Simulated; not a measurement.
Computed with an electronic-structure code on PBE0-D4/def2-TZVP structures; ΔE is electronic, products minus reactants. CCSD(T)/CBS adds triple-zeta CCSD(T) − MP2 to the extrapolated MP2 energy (def2 sets, frozen cores). Functionals use def2-TZVPP. B3LYP here is the variant with VWN-RPA as its local correlation; programs differ in this. Each species was taken in one conformer, which may not be the lowest.

Consider the formal exchange of groups at the Si–S bond: `FCS[SiH2]Cl` + `[CH3][Al]([NH2])[OH]` → `[NH2][Al]([OH])[SiH2]Cl` + `CSCF`.

`FCS[SiH2]Cl`:

```xyz
9

F     0.701    2.014    0.010
C     1.182    0.830    0.506
S    -0.093   -0.133    1.350
Si   -1.224   -0.794   -0.322
Cl   -0.064   -1.902   -1.608
H     1.945    1.046    1.256
H     1.610    0.256   -0.318
H    -2.292   -1.648    0.240
H    -1.766    0.330   -1.113
```

`[CH3][Al]([NH2])[OH]`:

```xyz
10

C     0.414   -1.566    0.340
Al   -0.334    0.190   -0.013
N     0.687    1.564   -0.465
O    -2.017    0.386    0.128
H    -0.064   -2.327   -0.283
H     0.246   -1.861    1.380
H     1.490   -1.605    0.153
H     1.687    1.510   -0.565
H     0.373    2.501   -0.658
H    -2.483    1.207   -0.017
```

`[NH2][Al]([OH])[SiH2]Cl`:

Z-matrix (Å, degrees):
```
Si
Cl 1 2.083
Al 1 2.441 2 106.9
H 1 1.488 2 106.5 3 123.1
H 1 1.488 2 106.5 3 -123.0
O 3 1.694 1 118.0 2 179.1
N 3 1.763 1 117.9 2 -0.9
H 6 0.955 3 126.6 1 -180.0
H 7 1.007 3 127.6 1 -179.9
H 7 1.008 3 122.1 1 0.2
```

`CSCF`:

Cartesian coordinates in Å:
```
C -1.344 -0.076 0.278
S -0.123 -0.930 -0.730
C 1.334 -0.015 -0.284
F 1.357 1.261 -0.811
H -1.111 -0.169 1.340
H -1.411 0.975 -0.003
H -2.305 -0.554 0.085
H 2.189 -0.569 -0.679
H 1.414 0.077 0.802
```

```
         level  ΔE (kJ/mol)
     r2SCAN-D4         99.4
      B3LYP-D4         95.1
       ωB97X-V         92.5
       ωB97M-V        103.4
        r2SCAN         99.0
         B3LYP         92.2
MP2/def2-QZVPP        108.1
  HF/CBS(def2)         93.5
```

Q: What does CCSD(T)/CBS give? (An estimate is asked.)

A: the program gave: +98.5 kJ/mol. The listed levels differ from it by 0.9, -3.4, -6.0, 4.9, 0.5, -6.3, 9.6, -5.0 kJ/mol.

Largest T1 diagnostic among the species: 0.011.

In def2-TZVPP, CCSD(T) changes the Hartree–Fock value by +3.3 kJ/mol (the triples alone add +0.7 kJ/mol) and MP2 changes it by +13.7 kJ/mol. From PBE to PBE0 (25 % exact exchange), in def2-TZVPP and without D4, ΔE moves by +3.4 kJ/mol.

CCSD(T)/CBS has its own doubt, a few kJ/mol and more with outer-core shells, so smaller differences from it don't rank the levels.

Wall-clock times of runs on species here (9 to 10 atoms): PBE0-D4/def2-TZVPP single point (4 runs), 2.8 to 3.7 s each on 2 to 4 threads; r2SCAN-D4/def2-TZVPP single point (4 runs), 4.1 to 6.5 s each on 2 to 4 threads; B97M-V/def2-TZVPP single point (2 runs), 7 to 13 s each on 2 threads; wB97M-V/def2-TZVPP single point (4 runs), 11 to 13 s each on 2 to 4 threads; PBE0-D4/def2-TZVP relaxation (4 runs), 21 to 41 s each on 2 to 4 threads; PBE0-D4/def2-TZVP vibrational analysis (2 runs), 2.2 to 2.3 min each on 2 threads. The processor was Arm Neoverse V1 (where recorded). Some hosts were shared with other jobs. The program was a development build.
